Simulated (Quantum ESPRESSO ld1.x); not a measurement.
All-electron atom: neutral radon in [Rn] (the NIST ground configuration).

Calculated with ld1.x of Quantum ESPRESSO 7.5: scalar-relativistic Kohn-Sham, LDA (Slater exchange, Perdew-Wang correlation), spin-polarised, spherical densities, point nucleus.

Energy parts (Ry):
total: -47088.728
kinetic: 54028.943
electron-nucleus: -118205.561
Hartree: 17902.698
exchange-correlation: -814.808

Orbitals (lengths in bohr, moments of r in powers of bohr; r(max) is where P^2 peaks):
orbital,occ.,eigenvalue (Ry),<r^4>,<r>,r(max)
1s,2,-7245.30,2.781e-07,0.01504,0.0091
2s,2,-1319.43,0.00003934,0.06325,0.054
2p,6,-1118.78,0.00003378,0.05801,0.045
3s,2,-323.565,0.001401,0.1632,0.150
3p,6,-266.860,0.001601,0.1660,0.152
3d,10,-212.572,0.001229,0.1506,0.124
4s,2,-77.0772,0.02962,0.3568,0.337
4p,6,-58.5157,0.04026,0.3819,0.357
4d,10,-38.1571,0.05241,0.3990,0.363
4f,14,-15.9512,0.07195,0.4072,0.319
5s,2,-14.8353,0.6186,0.7681,0.722
5p,6,-9.39738,1.058,0.8704,0.801
5d,10,-3.41000,2.823,1.077,0.932
6s,2,-1.62965,22.76,1.858,1.64
6p,6,-0.57998,81.89,2.476,2.06

The highest occupied level is 6p at -7.891 eV. The density falls to 0.001 e/bohr^3 at r = 4.57 bohr. Summed over all electrons, <r^2> = 76.13 bohr^2, which gives a Langevin (diamagnetic) susceptibility term of -60.3 x 10^-6 cm^3/mol.

Timing: the calculation behind this needed 0.99 s (wall time) on one thread (processor not recorded).
